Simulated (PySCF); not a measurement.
C₇H₆F₃ (charge +1).
Atom-mapped SMILES: `[CH:1]#[C:2][C@@H:3]([F:4])[C+:5]([CH2:6][F:7])[C:8](=[CH2:9])[F:10]` (hydrogens: H11 on C1; H12 on C3; H13, H14 on C6; H15, H16 on C9)

Computed, not measured: TDDFT PBE0/def2-SVPD, vertical, gas phase, core orbitals frozen in the response (PySCF). Geometry: PBE0-D3(BJ)/def2-SVP, one conformer, isolated ion. Torsions of this conformer, `[CH:1]#[C:2][C@@H:3]([F:4])[C+:5]([CH2:6][F:7])[C:8](=[CH2:9])[F:10]`: C2–C3–C5–C6 -99°, C3–C5–C6–F7 171°, C3–C5–C8–C9 178°.

Frontier orbitals with the atoms that hold most of them (Löwdin shares over 4%, at most four atoms; ? is withheld):

| orbital | ε (eV) | atoms |
| --- | --- | --- |
| LUMO+2 | -4.62 | C1 21%, C2 16%, C8 13%, C3 9% |
| LUMO+1 | -4.80 | C1 18%, C8 17%, C2 15%, C9 12% |
| LUMO | -9.35 | C5 33%, C9 28%, C8 9%, C1 6% |
| HOMO | ? | ? |
| HOMO-1 | -13.37 | ? |
| HOMO-2 | -14.18 | C8 21%, C9 18%, F10 18%, C5 11% |
| HOMO-3 | -15.44 | F7 34%, F4 19%, C6 13%, C5 8% |

(1) Give the leading atoms of the HOMO-1.

(2) Which atoms hold the HOMO, and with what shares?

(3) What is the HOMO energy, and the HOMO–LUMO gap?

Answers

(1) C2 (bonded to 2 C) 41%; C1 (bonded to C and H) 38%; C3 (bonded to 2 C, F and H) 4%.

(2) C1 (bonded to C and H) 38%; C2 (bonded to 2 C) 37%; C3 (bonded to 2 C, F and H) 6%.

(3) ε(HOMO) = -13.10 eV; the gap is 3.75 eV (0.1380 hartree).

**Question.** The HOMO–LUMO gap is 3.75 eV. Where does the response calculation put the lowest singlet, and from which orbitals?

**Answer.** S1 is at 2.67 eV (f = 0.0075), 1.09 eV below the gap, made of HOMO→LUMO (58%), HOMO-1→LUMO (42%). Without the coupling terms of the response equations the lowest excitation would equal the gap.

Next come S2 at 3.24 eV (f 0.122), HOMO-1→LUMO (54%), HOMO→LUMO (38%); S3 at 4.42 eV (f 0.242), HOMO-2→LUMO (90%); S4 at 4.76 eV (f 0.017), HOMO-3→LUMO (77%), HOMO-4→LUMO (21%); S5 at 5.14 eV (f 0.018), HOMO-5→LUMO (39%), HOMO-4→LUMO (36%), HOMO-6→LUMO (15%).

The TDDFT PBE0/def2-SVPD run behind this (16 atoms in its input) took 7.2 min of wall time on one thread (processor not recorded).
